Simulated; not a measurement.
Ni3+, 25 electrons, occupied as [Ar] 3d7 (the NIST ground configuration).

All-electron calculation, scalar-relativistic Kohn-Sham, LDA (Slater exchange, Perdew-Wang correlation), spin-polarised, spherical densities, finite nucleus; open shells are filled with parallel spins first; Fermi nuclear charge, rms radius 3.7757 fm. Program: a radial shooting solver on a logarithmic mesh with Libxc functionals.

Energy parts (eV):
| part | energy |
|---|---|
| total | -41245.754 |
| kinetic | 41803.091 |
| electron-nucleus | -98084.200 |
| Hartree | 16660.400 |
| exchange-correlation | -1625.045 |

Orbitals (lengths in bohr, moments of r in powers of bohr; r(max) is where P^2 peaks; r(90%) holds 90 % of the orbital's charge):
orbital  occ.  eigenvalue (eV)     <r^2>  r(90%)   r(max)      <r>
1s up       1        -8235.163  0.003947  0.0968  0.03546  0.05418
1s down     1        -8235.143  0.003947  0.0968  0.03546  0.05417
2s up       1        -1020.914   0.07117   0.380   0.2050   0.2456
2s down     1        -1018.982   0.07102   0.380   0.2049   0.2453
2p up       3        -885.0182   0.05711   0.353   0.1649   0.2157
2p down     3        -883.5309   0.05695   0.353   0.1648   0.2154
3s up       1        -151.5632    0.6249    1.10   0.6385   0.7360
3s down     1        -148.0108    0.6293    1.11   0.6393   0.7384
3p up       3        -112.0888    0.6951    1.18   0.6441   0.7686
3p down     3        -108.6237    0.7032    1.19   0.6454   0.7726
3d up       5         -48.7690    0.9955    1.50   0.6142   0.8872
3d down     2         -45.5021     1.050    1.54   0.6194   0.9081
4s up       0         -33.9835     4.921    3.04    1.857    2.088
4s down     0         -32.9520     5.104    3.10    1.886    2.126
4p up       0         -25.7123     6.524    3.52    2.113    2.398
4p down     0         -24.9390     6.819    3.60    2.158    2.452
4d up       0         -14.6911     13.04    5.03    2.970    3.372
4d down     0         -14.3139     13.80    5.16    3.069    3.469
4f up       0          -8.3777     29.96    7.64    4.474    5.146
4f down     0          -8.3147     30.79    7.73    4.549    5.222

The highest occupied level is 3d down at -45.502 eV. The spin density at the nucleus is -0.922 e/bohr^3 (1s -0.091, 2s -1.981, 3s 1.150).

Run time: the calculation behind this took 0.2 s of wall time on one thread (processor not recorded).
